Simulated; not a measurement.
Species: Rn V. Configuration: [Hg] 6p2 (the NIST ground configuration). Calculated with a radial shooting solver on a logarithmic mesh with Libxc functionals: scalar-relativistic Kohn-Sham, RPBE, spin-polarised, spherical densities, finite nucleus; open shells are filled with parallel spins first (spin-orbit coupling, left out, can overturn this in heavy ions); Fermi nuclear charge, rms radius 5.6915 fm.

Normalised radial functions P(r) = r R(r), r in bohr:

r	6s up	6s down
0.0006805	0.0374	0.0380
0.0007859	0.0414	0.0421
0.000915	0.0460	0.0468
0.001057	0.0507	0.0516
0.00123	0.0561	0.0570
0.001421	0.0615	0.0625
0.001654	0.0675	0.0686
0.00191	0.0735	0.0747
0.002224	0.0799	0.0812
0.002568	0.0860	0.0874
0.00299	0.0923	0.0938
0.003453	0.0979	0.0995
0.004019	0.1030	0.1047
0.004642	0.1068	0.1085
0.005404	0.1091	0.1109
0.006241	0.1093	0.1111
0.007265	0.1065	0.1083
0.008391	0.1005	0.1021
0.009768	0.0897	0.0912
0.01128	0.0748	0.0760
0.01313	0.0534	0.0543
0.01529	0.0262	0.0266
0.01766	-0.0047	-0.0048
0.02056	-0.0414	-0.0421
0.02374	-0.0780	-0.0793
0.02764	-0.1152	-0.1171
0.03192	-0.1446	-0.1469
0.03716	-0.1637	-0.1663
0.04291	-0.1647	-0.1674
0.04996	-0.1426	-0.1449
0.05769	-0.0970	-0.0985
0.06716	-0.0247	-0.0251
0.07757	0.0590	0.0599
0.0903	0.1476	0.1500
0.1043	0.2119	0.2153
0.1214	0.2355	0.2394
0.1402	0.1996	0.2028
0.1632	0.0966	0.0981
0.1885	-0.0457	-0.0465
0.2195	-0.2029	-0.2063
0.2534	-0.3083	-0.3133
0.295	-0.3240	-0.3291
0.3435	-0.2176	-0.2208
0.3967	-0.0217	-0.0215
0.4618	0.2248	0.2290
0.5333	0.4167	0.4237
0.6209	0.4960	0.5035
0.717	0.4135	0.4184
0.8347	0.1691	0.1687
0.964	-0.1548	-0.1613
1.122	-0.5042	-0.5155
1.296	-0.7620	-0.7735
1.509	-0.9016	-0.9070
1.743	-0.8958	-0.8918
2.029	-0.7683	-0.7573
2.343	-0.5801	-0.5710
2.727	-0.3717	-0.3710
3.15	-0.2112	-0.2141
3.667	-0.0993	-0.1008
4.235	-0.0406	-0.0412
4.93	-0.0126	-0.0130
5.694	-0.0033	-0.0034
6.628	-0.0006	-0.0006

6s up: eigenvalue -62.580 eV, 5 radial nodes at r = 0.0173, 0.0702, 0.180, 0.402, 0.902 bohr, <r> = 1.75 bohr, 90 % of the charge inside 2.47 bohr. 6s down: eigenvalue -60.713 eV, 5 radial nodes at r = 0.0173, 0.0702, 0.180, 0.402, 0.901 bohr, <r> = 1.74 bohr, 90 % of the charge inside 2.47 bohr.

Cost: the run behind this took 0.29 s (wall time) on one thread (processor not recorded).
